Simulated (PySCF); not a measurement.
## Computed structure and properties of [Dy(CO)2]3+

System: [Dy(CO)2]3+ (singlet in the valence; each metal's 4f electrons, 9 of them, lie in its core potential, out of spins and levels); start: displaced along the imaginary mode (C2v). Method: PySCF 2.14.0, RKS PBE0, Dy lcecp-1-SVP with ECP55, C def2-SVP, O def2-SVP; non-relativistic Hamiltonian with scalar-relativistic core potentials where named; density fitting; no spin-orbit coupling.

Input of the relaxation:

```python
mol = gto.M(atom='''
Dy    -0.07579     0.00080    -0.00000
C      0.18450    -0.00194     2.62498
O      0.24999    -0.00262     3.73659
C      0.18450    -0.00194    -2.62498
O      0.24999    -0.00262    -3.73659''',
    basis={'Dy': 'lcecp-1-SVP', 'C': 'def2-SVP', 'O': 'def2-SVP'},
    ecp={'Dy': 'lcecp-1-SVP'},
    charge=3, spin=0)
mf = dft.RKS(mol, xc='PBE0')
mf.grids.atom_grid = (50, 194)  # f atoms: unpruned, at least (60, 302)
mf = mf.density_fit()  # fitting sets: Dy AutoAux, C def2-universal-JKFIT, O def2-universal-JKFIT
mf.conv_tol = 1e-08; mf.max_cycle = 55
mf.kernel(dm0)  # dm0: converged density of the start geometry
# quasi-Newton relaxation in Cartesian coordinates to a largest gradient under 0.00045 Eh/bohr, steps kept in the point group
```

Run from Python with OMP_NUM_THREADS=2; the lines above give its settings. Where DIIS fails, smearing, a level shift and second-order steps follow.
It took 50 s on 2 threads of Arm Neoverse V1, with other jobs on the host, from the converged density of the start.

Course of the relaxation:

```tsv
step	energy above end (eV)	largest force component within the symmetry (eV/Å)
0	0.1541	0.278
1	0.1508	0.387
2	0.1412	0.232
3	0.1296	0.155
4	0.1149	0.246
5	0.0987	0.369
6	0.0638	0.733
7	0.0608	0.711
16	0.0009	0.126
17	0.0003	0.073
18	0.0001	0.037
19	0.0002	0.107
20	0.0000	0.009
21	0.0000	0.003
```
(The steps between are left out.)

Relaxed geometry (C2v):

```xyz
5

Dy   -1.2285    0.0129    0.0000
C     0.2019   -0.0021    2.1493
O     0.8090   -0.0085    3.0800
C     0.2019   -0.0021   -2.1493
O     0.8090   -0.0085   -3.0800
```

```tsv
contact	Å
Dy1–C2 (CO)	2.582
Dy1–C4 (CO)	2.582
```

On the finer grid (75, 302):

The HOMO is -27.89 eV, the LUMO is -20.08 eV and the dipole about the centre of mass is 1.43 D. The set of Mulliken populations of Dy1 outside the core potential is s 2.15, p 6.07, d 0.37, f 0.01. The D3(BJ) dispersion energy (not in the energies) is -0.082 eV.

```
atom  Mulliken (e)  Löwdin (e)  spin (e)
 Dy1          2.39        2.00      0.00
  C2          0.03        0.13      0.00
  O3          0.27        0.37      0.00
  C4          0.03        0.13      0.00
  O5          0.27        0.37      0.00
```

The 4f levels lie in the core potential and are missing. Their spin isn't counted.

No frequency check is given for this geometry.

Taking off one CO (charge 0, singlet; the rest: singlet) in vacuum, both parts rigid, costs 2.54 eV; the small basis without counterpoise inflates it. Parting with an electron moved from the ligand to the metal can be far cheaper, even downhill.

Rigid scan of CO along the line from its metal:

distance to C2 (Å), energy (eV) and a bar:
```
     2.28      0.383 ##############################
     2.38      0.149 ############
     2.48      0.033 ###
     2.58      0.000 
     2.68      0.026 ##
     2.78      0.092 #######
     2.98      0.293 #######################
```

One start shape was tried, so this needn't be the lowest isomer.

An lcecp potential fixes the number of 4f electrons, so in runs with it no electron can move into or out of that shell.
